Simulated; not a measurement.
All-electron atom: Lv in [Rn] 5f14 6d10 7s2 7p4 (a chosen configuration; the ground configuration is not known). Calculated with a radial shooting solver on a logarithmic mesh with Libxc functionals: scalar-relativistic Kohn-Sham, PBE, spin-polarised, spherical densities, finite nucleus; open shells are filled with parallel spins first (spin-orbit coupling, left out, can overturn this in heavy ions); Fermi nuclear charge, rms radius 6.12 fm (estimated from 0.836 A^(1/3) + 0.57 fm).

Normalised radial functions P(r) = r R(r), r in bohr:

| r | 6d up | 6d down | 7s down |
|---|---|---|---|
| 0.0005084 | 0.0000 | 0.0000 | 0.0547 |
| 0.0007001 | 0.0000 | 0.0000 | 0.0634 |
| 0.0009642 | 0.0000 | 0.0000 | 0.0724 |
| 0.001328 | 0.0001 | 0.0001 | 0.0807 |
| 0.001829 | 0.0002 | 0.0002 | 0.0873 |
| 0.002518 | 0.0004 | 0.0004 | 0.0901 |
| 0.003468 | 0.0010 | 0.0010 | 0.0863 |
| 0.004776 | 0.0022 | 0.0022 | 0.0726 |
| 0.006577 | 0.0048 | 0.0049 | 0.0452 |
| 0.009057 | 0.0105 | 0.0106 | 0.0025 |
| 0.01247 | 0.0223 | 0.0225 | -0.0518 |
| 0.01718 | 0.0453 | 0.0455 | -0.1032 |
| 0.02365 | 0.0861 | 0.0866 | -0.1239 |
| 0.03257 | 0.1489 | 0.1498 | -0.0806 |
| 0.04486 | 0.2234 | 0.2247 | 0.0334 |
| 0.06178 | 0.2657 | 0.2673 | 0.1526 |
| 0.0844 | 0.2003 | 0.2015 | 0.1446 |
| 0.1162 | -0.0261 | -0.0263 | -0.0514 |
| 0.1601 | -0.2982 | -0.3000 | -0.2297 |
| 0.2204 | -0.3066 | -0.3084 | -0.0681 |
| 0.3035 | 0.1012 | 0.1018 | 0.2760 |
| 0.418 | 0.5008 | 0.5038 | 0.1811 |
| 0.5757 | 0.2771 | 0.2786 | -0.3279 |
| 0.7928 | -0.4499 | -0.4529 | -0.3880 |
| 1.092 | -0.9519 | -0.9574 | 0.2398 |
| 1.503 | -0.8753 | -0.8773 | 0.8021 |
| 2.07 | -0.4998 | -0.4937 | 0.7814 |
| 2.851 | -0.1876 | -0.1803 | 0.4266 |
| 3.927 | -0.0439 | -0.0412 | 0.1393 |
| 5.407 | -0.0056 | -0.0052 | 0.0253 |
| 7.447 | -0.0003 | -0.0003 | 0.0022 |
| 10.26 | 0.0000 | 0.0000 | 0.0001 |

6d up: eigenvalue -26.434 eV, 3 radial nodes at r = 0.113, 0.285, 0.657 bohr, <r> = 1.41 bohr, 90 % of the charge inside 2.07 bohr. 6d down: eigenvalue -26.205 eV, 3 radial nodes at r = 0.113, 0.285, 0.657 bohr, <r> = 1.40 bohr, 90 % of the charge inside 2.05 bohr. 7s down: eigenvalue -21.019 eV, 6 radial nodes at r = 0.00920, 0.0414, 0.109, 0.234, 0.471, 0.985 bohr, <r> = 1.95 bohr, 90 % of the charge inside 2.79 bohr.

Timing: the calculation behind this took 0.3 s of wall time on one thread (processor not recorded).
